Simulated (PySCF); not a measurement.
Spinor energies of At⁵⁺ (astatine, charge +5)

Start: [Xe] 4f14 5d10 6s2. Calculated with PySCF 2.14 in x2c-TZVPPall-2c with one added diffuse shell each of s, p, d, f type (12s12p10d4f, 126 functions): generalised Hartree-Fock with the X2C-1e Hamiltonian and a Gaussian nucleus; spin-orbit coupling (SO) screened by Boettger's factors.

```csv
spinor shell,electrons,"ε, screened SO (eV)",weight of nominal j (screened SO),"rms radius, screened SO (bohr)"
1s1/2,2,-96296.9,1.000,0.0172
2s1/2,2,-17662.3,1.000,0.0694
2p1/2,2,-16961.9,1.000,0.0585
2p3/2,4,-14357.7,1.000,0.0672
3s1/2,2,-4426.7,1.000,0.177
3p1/2,2,-4110.6,1.000,0.169
3p3/2,4,-3515.9,1.000,0.186
3d3/2,4,-3007.3,1.000,0.163
3d5/2,6,-2882.5,1.000,0.167
4s1/2,2,-1126.0,1.000,0.386
4p1/2,2,-986.12,1.000,0.388
4p3/2,4,-835.53,1.000,0.423
4d3/2,4,-608.93,1.000,0.429
4d5/2,6,-580.07,1.000,0.440
4f5/2,6,-281.94,1.000,0.452
4f7/2,8,-275.44,1.000,0.455
5s1/2,2,-267.20,1.000,0.842
5p1/2,2,-214.69,1.000,0.897
5p3/2,4,-184.11,1.000,0.977
5d3/2,4,-106.34,1.000,1.15
5d5/2,6,-102.01,1.000,1.19
6s1/2,2,-72.256,1.000,1.90
```

| quantity | screened SO |
| --- | --- |
| E (hartree) | -22892.75514 |
| M_J | 0 |
| ⟨J²⟩ | 0.000 |
| ⟨L²⟩ | 0.224 |
| ⟨S²⟩ | 0.224 |

Breit and QED terms are absent; they matter most for the inner s and p1/2 levels.

Densities and radii are taken from the X2C orbitals without a picture-change correction, which distorts them close to the nucleus.

Timing: the PySCF run behind this needed 2.7 s (wall time) on 4 threads of Arm Neoverse V2. The host was shared with other jobs, which can slow a run. Work shared with other runs, such as the integrals, isn't counted.
